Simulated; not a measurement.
Reactions of `CCCCCC(C)(C)C`.

Calculated with an electronic-structure code (gas phase, PBE0-D4/def2-TZVP geometries, no zero-point term in ΔE). CCSD(T)/CBS adds triple-zeta CCSD(T) − MP2 to the extrapolated MP2 energy (def2 sets, frozen cores). This one scheme is used for every species. Functionals use def2-TZVPP. Scalar relativity is left out up to krypton. One conformer a species, not always the lowest.

```tsv
reaction	PBE-D4 (kJ/mol)	CCSD(T)/CBS(def2) (kJ/mol)
`CCCCCC(C)(C)C` + `CCCCCS` → `CCCCCSCCCCC` + `CC(C)C`	-4	5
`CCCCCC(C)(C)C` + `[AlH2][SH]` → `CCC[S][AlH2]` + `CCC(C)(C)C`	5	11
`CCCCCC(C)(C)C` + `[OH][Zn][O][SiH3]` → `C[O][Zn][O][SiH3]` + `CCCCC(C)(C)C`	58	66
`CCCCCC(C)(C)C` + H₂O → `CCCCCO` + `CC(C)C`	39	55
```

Largest T1 diagnostic: 0.016, for `[OH][Zn][O][SiH3]`.

Wall-clock times of runs on species here: PBE0-D4/def2-TZVP vibrational analysis (5 runs), 0.8 to 83 s each. They ran on 2 to 4 threads of various AMD EPYC, Arm Neoverse and Intel Xeon processors (where recorded), plus one NVIDIA H100 GPU for one of the runs. Some shared hosts and GPUs; development build.
